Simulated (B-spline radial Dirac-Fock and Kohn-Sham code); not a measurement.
# Binding energies of Sg⁷²⁺ at several levels of theory

System: seaborgium as Sg⁷²⁺ in the configuration [Ar] 3d10 4s2 4p4 (predicted ground configuration).

The density-functional columns are spherical, spin-unpolarised Dirac-Kohn-Sham results without Breit or QED terms: −ε is minus the orbital energy of the initial state and ΔSCF the difference of two total energies. The reference in the last column comes from Dirac-Fock (average of configuration) total-energy differences with a finite nucleus, the Breit interaction including its frequency dependence, and self-energy and vacuum-polarisation corrections. All numbers are from a radial finite-basis atomic code, in eV; a selection of levels is shown. For the 1s level of heavy atoms much of the gap between ΔSCF and the reference is the Breit and QED part, -1231.1 eV here; for other levels the error of the functional can be larger.

| level | LDA −ε | LDA ΔSCF | Dirac-Fock |
| --- | --- | --- | --- |
| K (1s) | 169899.7 | 170943.6 | 169691.3 |
| L1 (2s) | 37495.6 | 37738.2 | 37709.9 |
| L2 (2p1/2) | 36593.0 | 36905.6 | 36694.7 |
| M1 (3s) | 13225.4 | 13323.0 | 13381.8 |
| M2 (3p1/2) | 12811.2 | 12916.3 | 12929.2 |
| M4 (3d3/2) | 10207.4 | 10311.2 | 10296.5 |
| M5 (3d5/2) | 9839.6 | 9938.6 | 9934.4 |
| N1 (4s) | 6438.8 | 6488.8 | 6481.0 |
| N2,3 (4p) | 5787.1 | 5834.4 | 5818.6 |

Values without a named source are computed, but for edge energies of neutral atoms, which are taken from tables.
